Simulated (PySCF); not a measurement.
**Calculated properties of `CC(C)[O][V](=[O])([O]C(C)C)[O]C(C)C`**

C₉H₂₁O₄V (singlet state).
Geometry (PBE0-D3(BJ)/def2-SVP, Å), atoms numbered from 1 in this order:
```xyz
35
C9H21O4V angstrom
C     -3.214   -1.331    0.162
C     -2.041   -2.150   -0.348
C     -1.369   -2.963    0.745
O     -1.095   -1.317   -0.986
V     -0.089    0.022   -0.496
O     -0.482    0.464    0.946
O     -0.312    1.375   -1.577
C     -0.603    2.747   -1.398
C     -1.981    2.922   -0.785
C      0.494    3.413   -0.584
O      1.588   -0.461   -0.471
C      2.639   -0.448    0.471
C      3.898   -0.918   -0.234
C      2.283   -1.298    1.678
H     -2.878   -0.633    0.944
H     -3.988   -1.986    0.589
H     -3.663   -0.750   -0.656
H     -2.400   -2.840   -1.135
H     -2.073   -3.689    1.181
H     -1.015   -2.300    1.550
H     -0.507   -3.513    0.341
H     -0.605    3.180   -2.415
H     -2.741    2.412   -1.396
H     -2.003    2.494    0.229
H     -2.245    3.988   -0.719
H      1.476    3.240   -1.048
H      0.328    4.498   -0.516
H      0.511    3.001    0.438
H      2.786    0.598    0.805
H      4.109   -0.284   -1.107
H      3.772   -1.954   -0.583
H      4.763   -0.879    0.446
H      2.121   -2.344    1.372
H      1.365   -0.924    2.153
H      3.093   -1.274    2.423
```

**PBE0-D3(BJ)/def2-SVP geometry optimisation, gas phase (PySCF)**

| Property | Result |
| --- | --- |
| Point group | C1 |
| Rotational constants A, B, C | 0.569, 0.527, 0.316 GHz |

PBE0/def2-SVPD ground state and vertical TDDFT (core frozen in the response) (PySCF):

| Item | Value |
| --- | --- |
| Dipole moment | 0.75 D |
| HOMO energy | -7.78 eV |
| LUMO energy | -1.69 eV |
| HOMO–LUMO gap | 6.09 eV |
| Lowest singlet excitation | 4.51 eV (275 nm, f = 0.006) |
| Strongest line among the 10 lowest singlet transitions | S6 at 4.99 eV (248 nm, f = 0.038) |
| Lowest triplet excitation (Tamm–Dancoff) | 4.17 eV |
| Static isotropic polarisability | 165.2 au |
| Electronic spatial extent ⟨r²⟩ about the centre of nuclear charge | 3845 bohr² |

From PBE0/pcSseg-1 ground state and GIAO shieldings, non-relativistic (PySCF):

| Property | Result |
| --- | --- |
| Lowest Hirshfeld atomic charge | -0.27 e on O6 |
| Highest Hirshfeld atomic charge | +0.60 e on V5 |
| 13C chemical shifts (computed TMS as zero) by class | 81.0 (C2/C8/C12), 26.8 (C1/C3/C9/C10/C13/C14) ppm |
| 1H chemical shifts (computed TMS as zero) by class | 4.45 (H18/H22/H29), 1.47 (H15 and 17 like it) ppm |
| Mayer bond orders between heavy atoms | C1–C2 1.04, C2–C3 1.04, C2–O4 0.85, O4–V5 0.88, V5–O6 2.02, V5–O7 0.88, O7–C8 0.85, C8–C9 1.04, C8–C10 1.04, V5–O11 0.87, O11–C12 0.84, C12–C13 1.04, C12–C14 1.04 |

Monoisotopic mass (most abundant isotopes): 244.0879 u.

The principal polarisabilities are 129.9, 181.7 and 184.1 au; their mean is the isotropic value. The dipole matches unit charges of opposite sign 0.16 Å apart (1 e·Å = 4.8032 D). S1 lies 1.58 eV below the HOMO–LUMO gap. The polarisability is 24.49 Å³ as a volume (1 au = 0.148185 Å³), or 1.27 au for each of the 130 electrons. The rotational constants make it an asymmetric top with κ = (2B − A − C)/(A − C) = 0.7, nearer the oblate limit (+1). With B = h/(8π²I), that is 505.379 GHz u Å² over I, the principal moments of inertia are 887.5, 958.8 and 1600.5 u Å² (most abundant isotopes); the inertial defect Ic − Ia − Ib is -245.8 u Å² (zero for a rigid planar frame, negative otherwise).

 NMR classes are plain means over equivalent atoms (diastereotopic ones count apart unless rotation or inversion swaps them), as if these changed places fast; in this geometry the members of some classes differ.

Wall-clock times with 35 atoms in the input: PBE0/pcSseg-1 NMR shielding, 1.7 min; TDDFT PBE0/def2-SVPD, 3.3 min; PBE0-D3(BJ)/def2-SVP geometry optimisation, 16 min. They ran on 2 threads of AMD EPYC 9R14. This isn't a like-for-like benchmark. The hosts were shared, so the times are rough.
